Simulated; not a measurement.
Reactions of `CO[SiH](N)O`.

Gas-phase electronic energies from the program, PBE0-D4/def2-TZVP geometries. CBS: MP2 limit from def2 TZ/QZ plus the TZ coupled-cluster correction, frozen cores. This one scheme is used for every species. Functionals use def2-TZVPP. B3LYP here is the variant with VWN-RPA as its local correlation; programs differ in this. No spin–orbit coupling; open shells (•) take unrestricted orbitals. def2 core potentials past Kr. For Br, Ge, I outer-core shells are correlated without core-valence functions, which leaves a few kJ/mol of doubt a bond. Scalar relativity is left out up to krypton. Each species was taken in one conformer, which may not be the lowest.

| reaction | CCSD(T)/CBS(def2) (kcal/mol) |
| --- | --- |
| `CO[SiH](N)O` → `C[O]`• + `N[SiH]O`• | 128.6 |
| 2 `CO[SiH](N)O` → `CO[Si@@H](N)[Si@@H](N)OC` + `OO` | ? |
| `CO[SiH](N)O` → `[CH3]`• + `N[SiH]([O])O`• | 100.9 |
| `CO[SiH](N)O` → `[OH]`• + `CO[SiH]N`• | 140.0 |
| `CO[SiH](N)O` + HBr → `CO[SiH](N)Br` + H₂O | 0.8 |
| `CO[SiH](N)O` → NH₃ + `CO[Si]O` | 48.1 |
| `CO[SiH](N)O` → `NO` + `CO[SiH]` | 143.3 |
| `CO[SiH](N)O` + `[NH2][GeH3]` → `[NH2][GeH2][SiH](N)O` + CH₃OH | ? |
| `CO[SiH](N)O` + `CO[SiH](Cl)I` → `N[SiH](O)Cl` + `CO[SiH](I)OC` | -4.0 |
| `CO[SiH](N)O` + `C[S][Al]([CH3])[Cl]` → `CO[Si](C)(N)O` + `[CH3][Al]([SH])[Cl]` | ? |

(1) Fill in the missing values. (Best estimate.)

Largest T1 diagnostic: 0.019, for `C[O]`•.

Answers

(1) The program gave: 2 `CO[SiH](N)O` → `CO[Si@@H](N)[Si@@H](N)OC` + `OO`: +144.0 kcal/mol; `CO[SiH](N)O` + `[NH2][GeH3]` → `[NH2][GeH2][SiH](N)O` + CH₃OH: +26.4 kcal/mol; `CO[SiH](N)O` + `C[S][Al]([CH3])[Cl]` → `CO[Si](C)(N)O` + `[CH3][Al]([SH])[Cl]`: -16.3 kcal/mol.

Wall-clock times of runs on species here (2 to 20 atoms): PBE0-D4/def2-TZVPP single point (25 runs), 0.2 to 15 s each on 2 to 4 threads, plus one NVIDIA H100 GPU for 4 of the runs; PBE0-D4/def2-TZVP vibrational analysis (19 runs), 0.8 s to 4.9 min each on 2 to 4 threads. They ran on AMD EPYC 7R13 or Arm Neoverse V1 (where recorded). Some hosts and some GPUs were shared, so the times are rough. The program was a development build.
